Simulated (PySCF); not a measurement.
C3H3NSe.
SMILES with atom numbers: `[cH:1]1[cH:2][n:3][se:4][cH:5]1` (hydrogens: H6 on C1; H7 on C2; H8 on C5)

All values: PBE0/pcSseg-1 and B3LYP/def2-SVPD (PySCF, non-relativistic), on one gas-phase PBE0-D3(BJ)/def2-SVP geometry that isn't relaxed in the solvent. The solvent is an IEF-PCM continuum (van der Waals radii × 1.2). The model holds no explicit solvent molecules, cavitation or dispersion. Spin–orbit coupling is left out although an atom past zinc is present.

Gas phase at PBE0/pcSseg-1: HOMO -7.29 eV, LUMO -1.18 eV, dipole 2.39 D.

Problem. What does the continuum do to the energy, the frontier levels and the dipole at PBE0/pcSseg-1 in dichloromethane?

Solution. 
```json
{"solvent": "dichloromethane", "ε": "8.93", "E(solvent) − E(gas) (kJ/mol)": "-17.04", "polarisation term (kJ/mol)": "-20.03", "distortion of the solute (kJ/mol)": "2.99", "HOMO (eV)": "-7.29", "LUMO (eV)": "-1.18", "dipole (D)": "3.17"}
```

The polarisation term is half the interaction of the solute with the surface charges that it induces; the rest is the cost of distorting the solute's density. The sum is the electrostatic part of solvation alone.

Problem. Which radius a makes the point-dipole formula ΔE = −[(ε − 1)/(2ε + 1)]·μ²/a³ give the value in dichloromethane, with the gas-phase dipole?

Solution. μ = 0.942 au and |ΔE| = 0.00649 Eh give a = 2.04 Å; the farthest nucleus lies 2.25 Å from the centroid of the nuclei, so such a sphere wouldn't even hold the nuclei. The formula assumes a rigid point dipole at the centre of a sphere.

Problem. Which Hirshfeld charges (PBE0/pcSseg-1) respond most in dichloromethane (means over atoms taken as equivalent)?

Solution. 
```
atoms                          environment  gas (e)  solvent (e)  change
   N3               pyridine-type nitrogen   -0.210       -0.245  -0.035
   H8                    aromatic hydrogen   +0.062       +0.075  +0.013
   H6                    aromatic hydrogen   +0.058       +0.068  +0.010
   C5                   aromatic CH carbon   -0.089       -0.080  +0.009
   H7                    aromatic hydrogen   +0.060       +0.067  +0.007
  Se4           selenium bonded to C and N   +0.201       +0.198  -0.003
   C1                   aromatic CH carbon   -0.081       -0.079  +0.002
   C2  aromatic CH next to a ring nitrogen   -0.001       -0.003  -0.002
```

Problem. Which Mayer bond orders change most in dichloromethane?

Solution. 
```json
{"bond": "N3–Se4", "length (Å)": "1.807", "gas": "1.169", "solvent": "1.157", "change": "-0.012"}
{"bond": "C2–N3", "length (Å)": "1.306", "gas": "1.596", "solvent": "1.585", "change": "-0.011"}
{"bond": "C1–C2", "length (Å)": "1.431", "gas": "1.217", "solvent": "1.227", "change": "+0.010"}
{"bond": "C5–C1", "length (Å)": "1.367", "gas": "1.555", "solvent": "1.548", "change": "-0.007"}
{"bond": "C2–H7", "length (Å)": "1.097", "gas": "0.956", "solvent": "0.952", "change": "-0.004"}
{"bond": "C5–H8", "length (Å)": "1.090", "gas": "0.954", "solvent": "0.951", "change": "-0.003"}
{"bond": "C1–H6", "length (Å)": "1.091", "gas": "0.967", "solvent": "0.966", "change": "-0.001"}
{"bond": "Se4–C5", "length (Å)": "1.846", "gas": "1.215", "solvent": "1.215", "change": "0.000"}
```

Problem. How do the nuclear quadrupole coupling constants eQVzz/h respond in dichloromethane?

Solution. 
| nucleus | Q (barn) | gas (MHz) | solvent (MHz) | η gas | η solvent |
| --- | --- | --- | --- | --- | --- |
| 14N at N3 | 0.02044 | -4.44 | -4.26 | 0.36 | 0.40 |

Gas phase at B3LYP/def2-SVPD: HOMO -7.05 eV, LUMO -1.44 eV, dipole 2.33 D.

Problem. What does the continuum do to the energy, the frontier levels and the dipole at B3LYP/def2-SVPD in dichloromethane?

Solution. 
```tsv
solvent	ε	E(solvent) − E(gas) (kJ/mol)	polarisation term (kJ/mol)	distortion of the solute (kJ/mol)	HOMO (eV)	LUMO (eV)	dipole (D)
dichloromethane	8.93	-15.56	-18.79	3.23	-7.02	-1.40	3.19
```

Problem. How does the static polarisability (B3LYP/def2-SVPD, frozen core, with the continuum's full static response) change?

Solution. 
```tsv
medium	isotropic (au)	principal values (au)	⟨r²⟩ of the electrons (bohr²)
gas	64.5	43.5, 67.0, 83.1	481.3
dichloromethane	87.4	57.4, 90.4, 114.5	480.5
```

The isotropic value in dichloromethane is 1.36 times the gas-phase one; no cavity-field correction is applied. ⟨r²⟩ is taken about the centre of nuclear charge.

Rough CPU time on one thread of a shared machine: about 25 s. This is the whole shielding run at PBE0/pcSseg-1 in dichloromethane, SCF included.

Wall time of the runs with 8 atoms in the input: PBE0/pcSseg-1 NMR shielding (2 runs), 22 to 26 s each; TDDFT B3LYP/def2-SVPD (2 runs), 32 s to 1.9 min each. They ran on one thread (processor not recorded). Each time covers all that its run computed.
